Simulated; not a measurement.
Question: The mean radii <r> (bohr) of the occupied orbitals of an atom or ion are listed with their occupations. All-electron calculation, Dirac Kohn-Sham, PBE, spin-unpolarised, spherical densities, point nucleus. Program: a radial shooting solver on a logarithmic mesh with Libxc functionals.

orbital  occ.      <r>
1s1/2       2  0.01196
2s1/2       2  0.04935
2p1/2       2  0.03948
2p3/2       4  0.05088
3s1/2       2   0.1290
3p1/2       2   0.1207
3p3/2       4   0.1410
3d3/2       4   0.1209
3d5/2       6   0.1267
4s1/2       2   0.2770
4p1/2       2   0.2739
4p3/2       4   0.3115
4d3/2       4   0.3040
4d5/2       6   0.3146
4f5/2       6   0.2945
4f7/2       8   0.2994
5s1/2       2   0.5346
5p1/2       2   0.5440
5p3/2       4   0.6014

Name the element and its charge. Open shells, if any, are shared by 2j + 1.

Answer: Z = 100, fermium, charge +32: Fm32+ in [Xe] 4f14. The 1s radius gives Z: for a bare nucleus <r> = (2 gamma + 1)/(2Z) with gamma = sqrt(1 - (Z/c)^2), 0.01184 bohr for Z = 100, and screening makes it slightly larger (0.01196 here). The occupations add up to 68, and the charge is Z minus that.

Timing: the run behind this took 0.16 s of wall time on one thread (processor not recorded).
